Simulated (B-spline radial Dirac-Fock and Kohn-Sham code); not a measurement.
Elastic scattering of 800 eV positrons by the Bk atom

Model: relativistic (Dirac) partial waves in the static field of the Dirac-Fock atom, without polarisation or absorption potentials. Program: a radial finite-basis atomic code.

```csv
θ (°),dσ/dΩ (a₀²/sr)
0,288
10,24.7
20,3.52
30,1.27
40,0.620
50,0.351
60,0.223
70,0.153
80,0.111
90,0.0851
100,0.0678
110,0.0560
120,0.0477
130,0.0418
140,0.0376
150,0.0347
160,0.0328
170,0.0317
180,0.0313
```

The total elastic cross section is 13.2 a₀², the first transport cross section 1.26 a₀² and the second, weighted with (3/2) sin²θ, 2.30 a₀². The mean deflection is ⟨1 − cos θ⟩ = 0.0961, and 2.4 % of the collisions scatter beyond 90°.

Phase shifts modulo π (rad) for κ = −1 to −5: 1.485, -0.442, 0.463, 1.128, -1.528.

Values without a named source are computed, but for edge energies of neutral atoms, which are taken from tables.
